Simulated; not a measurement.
The dubnium ion Db4+, 101 electrons, occupied as [Xe] 4f14 5d10 5f14 6s1 6p6 6d2 (not the ground configuration).

Calculated with a radial shooting solver on a logarithmic mesh with Libxc functionals: scalar-relativistic Kohn-Sham, PBE, spin-polarised, spherical densities, finite nucleus; open shells are filled with parallel spins first (spin-orbit coupling, left out, can overturn this in heavy ions); Fermi nuclear charge, rms radius 5.96 fm (estimated from 0.836 A^(1/3) + 0.57 fm).

Energy parts (hartree):
part                        energy
total                  -39442.1344
kinetic                 49641.4969
electron-nucleus      -102664.6675
Hartree                 14182.9050
exchange-correlation     -601.8688

Orbitals (lengths in bohr, moments of r in powers of bohr; r(90%) holds 90 % of the orbital's charge):
orbital	occ.	eigenvalue (hartree)	<1/r>	<r^4>	r(90%)
1s up	1	-5941.432	159.7	9.317e-08	0.0208
1s down	1	-5941.428	159.7	9.317e-08	0.0208
2s up	1	-1173.939	37.73	0.00001185	0.0730
2s down	1	-1173.935	37.73	0.00001185	0.0730
2p up	3	-920.5034	28.72	0.00001275	0.0743
2p down	3	-920.4991	28.72	0.00001275	0.0743
3s up	1	-309.7744	13.66	0.0004179	0.177
3s down	1	-309.7716	13.66	0.0004179	0.177
3p up	3	-241.4071	11.20	0.0005655	0.192
3p down	3	-241.4044	11.20	0.0005655	0.192
3d up	5	-193.9795	10.19	0.0004478	0.181
3d down	5	-193.9760	10.19	0.0004478	0.181
4s up	1	-86.13844	5.990	0.007942	0.368
4s down	1	-86.13339	5.990	0.007942	0.368
4p up	3	-63.94273	5.039	0.01204	0.408
4p down	3	-63.93737	5.039	0.01204	0.408
4d up	5	-45.86524	4.531	0.01469	0.431
4d down	5	-45.85916	4.532	0.01468	0.431
4f up	7	-28.18740	4.186	0.01413	0.428
4f down	7	-28.18167	4.187	0.01413	0.428
5s up	1	-21.89325	2.803	0.1227	0.725
5s down	1	-21.88311	2.803	0.1227	0.725
5p up	3	-14.66527	2.345	0.2151	0.836
5p down	3	-14.65518	2.346	0.2146	0.835
5d up	5	-8.31476	1.983	0.3955	0.976
5d down	5	-8.30023	1.985	0.3927	0.974
5f up	7	-2.50328	1.480	1.559	1.37
5f down	7	-2.47170	1.489	1.505	1.36
6s up	1	-4.70648	1.218	2.581	1.56
6s down	0	-4.65189	1.223	2.549	1.55
6p up	3	-2.93265	0.9478	6.340	1.95
6p down	3	-2.86318	0.9515	6.303	1.95
6d up	2	-1.49817	0.6648	25.19	2.77
6d down	0	-1.42575	0.6614	25.93	2.80

The highest occupied level is 6d up at -40.767 eV. The configuration is held as typed, so some empty levels lie below it. Summed over all electrons, <r^2> = 46.23 bohr^2, which gives a Langevin (diamagnetic) susceptibility term of -36.6 x 10^-6 cm^3/mol. The density falls to 0.001 e/bohr^3 at r = 3.38 bohr. The electron density at the nucleus is 2.136e+07 e/bohr^3 (large components only). The spin density at the nucleus is 6215 e/bohr^3 (1s 18, 2s 2, 3s 4, 4s 2, 5s 6, 6s 6183).

Time and hardware: the run behind this took 0.26 s (wall time) on one thread (processor not recorded).
